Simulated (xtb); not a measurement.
xtb input (GFN2-xTB):

```bash
xtb mol.xyz --gfn 2 --sp --chrg 0 --uhf 2
```
mol.xyz:
```
11

C     -0.84972708    -0.84703727     0.07635384
C     -1.00145512     0.61530386    -0.25263998
C      0.22649702     0.12658270     0.45818837
N      1.44803905     0.08197280    -0.30345838
H     -0.62496805    -1.51695526    -0.74192684
H     -1.46523650    -1.26651742     0.86044423
H     -1.72098136     1.19832851     0.30590941
H     -0.87624038     0.90478477    -1.28676381
H      0.29173597     0.37157266     1.51705422
H      1.92128146     0.97790048    -0.28980903
H      2.08624664    -0.61201908     0.06788706
```

End of the output:

```
 q only:        1.774       0.316      -0.706       0.251      -0.050      -1.068
  q+dip:        1.829       0.411      -1.742       0.115       0.415      -0.087
   full:        2.161       0.474      -1.360       0.439       0.192      -0.802

           -------------------------------------------------
          | TOTAL ENERGY              -12.518915013359 Eh   |
          | GRADIENT NORM               0.353778095127 Eh/α |
Note: The following floating-point exceptions are signalling: IEEE_UNDERFLOW_FLAG IEEE_DENORMAL
normal termination of xtb
          | HOMO-LUMO GAP               1.707005674788 eV   |
           -------------------------------------------------

------------------------------------------------------------------------
------------------------------------------------------------------------
 total:
 SCF:
```
